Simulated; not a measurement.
Reaction (redistribution): `C[O][Sn]([OH])([F])[Cl]` + `C[N](C)[Ga]([NH2])[NH2]` → `C[O][Sn]([F])([Cl])[N](C)C` + `[NH2][Ga]([NH2])[OH]`

Calculated with an electronic-structure code (gas phase, PBE0-D4/def2-TZVP geometries, no zero-point term in ΔE). CBS: MP2 limit from def2 TZ/QZ plus the TZ coupled-cluster correction, frozen cores. Elements past krypton have def2 core potentials. For Ga, Sn outer-core shells are correlated without core-valence functions, which leaves a few kJ/mol of doubt a bond. Scalar relativity is left out up to krypton. Each species was taken in one conformer, which may not be the lowest.

`C[O][Sn]([OH])([F])[Cl]`:

Cartesian coordinates in Å:
```
C -0.119 -1.415 -1.051
O -0.618 -0.626 0.016
Sn 0.289 0.977 0.598
O -0.743 1.773 2.017
F 0.379 2.175 -0.877
Cl 2.454 0.625 1.243
H -0.794 -2.266 -1.165
H -0.098 -0.860 -1.995
H 0.886 -1.798 -0.843
H -1.636 1.416 2.058
```

`C[N](C)[Ga]([NH2])[NH2]`:

```xyz
16

C    -0.478   -0.459   -1.815
N    -0.311    0.275   -0.592
C    -0.839    1.610   -0.657
Ga    0.511   -0.404    0.886
N     0.702    0.648    2.366
N     1.304   -2.046    0.810
H    -0.060   -1.464   -1.732
H     0.024    0.035   -2.661
H    -1.540   -0.565   -2.089
H    -0.368    2.196   -1.461
H    -0.664    2.148    0.278
H    -1.924    1.616   -0.846
H     0.978    0.233    3.241
H     0.071    1.414    2.530
H     1.529   -2.537    1.659
H     1.065   -2.699    0.083
```

`C[O][Sn]([F])([Cl])[N](C)C`:

```xyz
17

C    -2.866   -0.074    0.412
O    -2.085    0.808   -0.371
Sn   -0.289    1.263    0.187
F     0.127    2.769   -0.908
Cl   -0.221    1.976    2.376
N     0.939   -0.284   -0.050
C     0.925   -0.955   -1.334
C     2.239   -0.269    0.585
H    -3.048    0.318    1.419
H    -2.408   -1.066    0.502
H    -3.831   -0.187   -0.089
H    -0.079   -0.947   -1.764
H     1.615   -0.507   -2.063
H     1.217   -2.003   -1.198
H     2.564   -1.300    0.769
H     2.192    0.237    1.551
H     3.011    0.221   -0.025
```

`[NH2][Ga]([NH2])[OH]`:

Z-matrix (Å, degrees):
```
N
Ga 1 1.814
H 1 1.007 2 118.9
H 1 1.006 2 121.1 3 -144.3
N 2 1.821 1 123.6 3 163.8
O 2 1.788 1 115.3 3 -16.1
H 5 1.006 2 120.7 1 161.7
H 5 1.007 2 120.4 1 16.6
H 6 0.958 2 114.4 1 -177.7
```

```
                     species  CCSD(T)/CBS(def2) energy (Eh)
   `C[O][Sn]([OH])([F])[Cl]`                     -964.50946
   `C[N](C)[Ga]([NH2])[NH2]`                    -2170.22691
`C[O][Sn]([F])([Cl])[N](C)C`                    -1023.12957
      `[NH2][Ga]([NH2])[OH]`                    -2111.61138
```

Problem. Work out ΔE.

Solution. ΔE = (-1023.12957) + (-2111.61138) − (-964.50946) − (-2170.22691) = -0.00458 Eh = -12.0 kJ/mol.

Largest T1 diagnostic among the species: 0.014.

Wall-clock times of runs on species here (9 to 17 atoms): PBE0-D4/def2-TZVP relaxation (4 runs), 18 to 61 s each on 2 to 4 threads, plus one NVIDIA H100 GPU for 3 of the runs; PBE0-D4/def2-TZVP vibrational analysis (2 runs), 79 s to 4.1 min each on 2 to 4 threads, plus one NVIDIA H100 GPU for one of the runs. They ran on AMD EPYC 7R13 or Arm Neoverse V2 (where recorded). Some hosts and some GPUs were shared, and the program was a development build.
